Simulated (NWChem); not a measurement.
|  | SMILES | formula | geometry optimised at |
|---|---|---|---|
| A | [Cl][Bi]([Cl])[Cl] | BiCl3 | PBE0/def2-SVP |
| B | [F][Ge][I] | GeIF, singlet | PBE0/def2-SVP |
| C | [Cl][Be][Cl] | BeCl2 | PBE-D3(BJ)/def2-SVP |
| D | [I][Ge][I] | GeI2, singlet | PBE0/def2-SVP |

Problem. Rank by vertical ionisation energy (ΔSCF), lowest first, as NWChem gives it at PBE/def2-SVP; def2 core potentials past Kr.

Solution. D (8.93 eV), B (9.64 eV), A (10.17 eV), C (11.48 eV)
